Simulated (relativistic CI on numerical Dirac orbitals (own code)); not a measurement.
## Forbidden lines of Lr²⁹⁺

Calculated at this level of theory: Dirac-Coulomb-Breit CI, separate exchange-only KLI orbitals for each configuration, a model potential for QED, unscaled Slater integrals (own radial code, finite nucleus).

Configuration list (outside the closed core [Kr] 4d10 4f14): 5s2.5p6.5d6, 5s2.5p6.5d5.5f, 5s2.5p5.5d7, 5s2.5p4.5d8, 5s2.5p6.5d5.6s, 5s2.5p6.5d5.5g, 5s.5p6.5d7, 5s2.5p6.5d5.6p, 5s2.5p6.5d4.5f.6s, 5s2.5p6.5d4.6s2, 5p6.5d8, 5s2.5p6.5d5.6d, 5s2.5p6.5d5.7s, 5s.5p6.5d6.6s, 5s.5p6.5d5.6s2, 5p6.5d7.6s. Levels of other configurations are missing.

```
λ vac (Å)                  Lower                  Upper  Type   A (s⁻¹)  E lower (cm⁻¹)  E upper (cm⁻¹)
   422.68   5s2.5p6.5d6 3F_4 [1]  5s2.5p6.5d6 3F_3 [15]    M1  1.23e+04               0          236588
   427.31   5s2.5p6.5d6 3F_4 [1]  5s2.5p6.5d6 1G_4 [14]    M1  1.64e+03               0          234021
   440.54   5s2.5p6.5d6 5D_3 [4]  5s2.5p6.5d6 1G_4 [24]    M1  7.96e+03          160726          387720
   451.85   5s2.5p6.5d6 3P_2 [2]  5s2.5p6.5d6 3F_3 [15]    M1  1.46e+04           15276          236588
   459.92   5s2.5p6.5d6 3P_2 [2]  5s2.5p6.5d6 3D_2 [13]    M1  9.38e+03           15276          232706
   475.06   5s2.5p6.5d6 5D_4 [5]  5s2.5p6.5d6 3F_3 [22]    M1  1.02e+04          165481          375983
   481.87   5s2.5p6.5d6 5D_1 [6]  5s2.5p6.5d6 3D_1 [23]    M1  5.50e+04          170325          377851
   495.18   5s2.5p6.5d6 3F_4 [1]  5s2.5p6.5d6 3D_3 [10]    M1  3.24e+04               0          201947
   496.60   5s2.5p6.5d6 3G_5 [7]  5s2.5p6.5d6 1G_4 [24]    M1  6.19e+04          186350          387720
   502.44   5s2.5p6.5d6 5D_4 [5]  5s2.5p6.5d6 3H_5 [20]    M1  6.17e+03          165481          364511
   508.87   5s2.5p6.5d6 5D_3 [4]  5s2.5p6.5d6 5D_3 [19]    M1  7.41e+04          160726          357241
   521.49   5s2.5p6.5d6 5D_4 [5]  5s2.5p6.5d6 5D_3 [19]    M1  6.17e+04          165481          357241
   525.38   5s2.5p6.5d6 3F_2 [9]  5s2.5p6.5d6 3F_2 [25]    M1  5.10e+04          197609          387948
   528.60   5s2.5p6.5d6 3G_5 [7]  5s2.5p6.5d6 1I_6 [21]    M1  1.97e+04          186350          375528
   533.91   5s2.5p6.5d6 5D_4 [5]  5s2.5p6.5d6 3H_4 [18]    M1  1.51e+05          165481          352780
   535.70   5s2.5p6.5d6 3P_2 [2]  5s2.5p6.5d6 3D_3 [10]    M1  1.03e+04           15276          201947
   536.63   5s2.5p6.5d6 3F_4 [1]   5s2.5p6.5d6 3G_5 [7]    M1  2.23e+04               0          186350
   537.06   5s2.5p6.5d6 3H_6 [8]  5s2.5p6.5d6 1I_6 [21]    M1  4.53e+04          189328          375528
   538.29  5s2.5p6.5d6 3D_3 [10]  5s2.5p6.5d6 1G_4 [24]    M1  1.58e+04          201947          387720
   548.45   5s2.5p6.5d6 3P_2 [2]   5s2.5p6.5d6 3F_2 [9]    M1  6.62e+04           15276          197609
   554.81   5s2.5p6.5d6 3F_2 [9]  5s2.5p6.5d6 3D_1 [23]    M1  2.08e+04          197609          377851
   560.62   5s2.5p6.5d6 3F_2 [9]  5s2.5p6.5d6 3F_3 [22]    M1  3.27e+04          197609          375983
   561.29   5s2.5p6.5d6 3G_5 [7]  5s2.5p6.5d6 3H_5 [20]    M1  2.98e+04          186350          364511
   570.83   5s2.5p6.5d6 3H_6 [8]  5s2.5p6.5d6 3H_5 [20]    M1  5.76e+04          189328          364511
   571.84   5s2.5p6.5d6 3P_0 [3]  5s2.5p6.5d6 3P_1 [12]    M1  4.35e+04           54985          229859
   572.41   5s2.5p6.5d6 5D_3 [4]  5s2.5p6.5d6 5D_2 [16]    M1  1.74e+05          160726          335426
   574.59  5s2.5p6.5d6 3D_3 [10]  5s2.5p6.5d6 3F_3 [22]    M1  4.83e+04          201947          375983
   585.68   5s2.5p6.5d6 5D_1 [6]  5s2.5p6.5d6 5D_0 [17]    M1  2.54e+05          170325          341065
   600.85   5s2.5p6.5d6 3G_5 [7]  5s2.5p6.5d6 3H_4 [18]    M1  2.67e+04          186350          352780
   604.30   5s2.5p6.5d6 3F_4 [1]   5s2.5p6.5d6 5D_4 [5]    M1  9.83e+04               0          165481
   605.69   5s2.5p6.5d6 5D_1 [6]  5s2.5p6.5d6 5D_2 [16]    M1  5.42e+04          170325          335426
   622.18   5s2.5p6.5d6 3F_4 [1]   5s2.5p6.5d6 5D_3 [4]    M1  8.03e+04               0          160726
   626.44   5s2.5p6.5d6 3F_2 [9]  5s2.5p6.5d6 5D_3 [19]    M1  2.36e+04          197609          357241
   629.31  5s2.5p6.5d6 3P_0 [11]  5s2.5p6.5d6 3D_1 [23]    M1  2.86e+04          218948          377851
   643.94  5s2.5p6.5d6 3D_3 [10]  5s2.5p6.5d6 5D_3 [19]    M1  8.93e+03          201947          357241
   644.96   5s2.5p6.5d6 3P_2 [2]   5s2.5p6.5d6 5D_1 [6]    M1  1.08e+05           15276          170325
   661.67  5s2.5p6.5d6 3F_3 [15]  5s2.5p6.5d6 1G_4 [24]    M1  4.81e+03          236588          387720
   662.99  5s2.5p6.5d6 3D_3 [10]  5s2.5p6.5d6 3H_4 [18]    M1  6.59e+03          201947          352780
   675.71  5s2.5p6.5d6 3P_1 [12]  5s2.5p6.5d6 3D_1 [23]    M1  2.34e+04          229859          377851
   687.52   5s2.5p6.5d6 3P_2 [2]   5s2.5p6.5d6 5D_3 [4]    M1  2.77e+04           15276          160726
   688.96  5s2.5p6.5d6 3D_2 [13]  5s2.5p6.5d6 3D_1 [23]    M1  2.00e+04          232706          377851
   704.41  5s2.5p6.5d6 1G_4 [14]  5s2.5p6.5d6 3F_3 [22]    M1  2.28e+04          234021          375983
   766.34  5s2.5p6.5d6 1G_4 [14]  5s2.5p6.5d6 3H_5 [20]    M1  1.34e+04          234021          364511
   802.98  5s2.5p6.5d6 3D_2 [13]  5s2.5p6.5d6 5D_3 [19]    M1  4.74e+03          232706          357241
   867.01   5s2.5p6.5d6 3P_0 [3]   5s2.5p6.5d6 5D_1 [6]    M1  1.41e+04           54985          170325
```

Terms are leading LS components. Brackets give the number of a level in order of energy, since labels repeat. The list gives strong lines, with weight on those to low levels, among the lowest 200 of 2842 levels, so that lines to higher ones, which can be the strongest, are missing. Levels whose partners in the same complex of configurations lie outside the list can be far off, and so can their lines. Rates are taken at the computed energies, electric ones in the length gauge.

At this charge energies of transitions that change n are usually good to better than 1 %, and those within a shell (Δn = 0) to a few per cent. Terms inside the open d or f shell come out 10 to 20 % too wide with unscaled integrals.

(1) From the table, what is the radiative lifetime of 5s2.5p6.5d6 3D_1?

Answers

(1) The listed rates from this level add up to about 1.48e+05 s⁻¹, 99 % of its decay; with all channels τ = 6.71e-06 s.

LS names give the leading component of a level, which can be under half, so a name can repeat, a term be missing and a line seem to break the LS rules.

The run behind this took 3.4 s on one thread (processor not recorded).
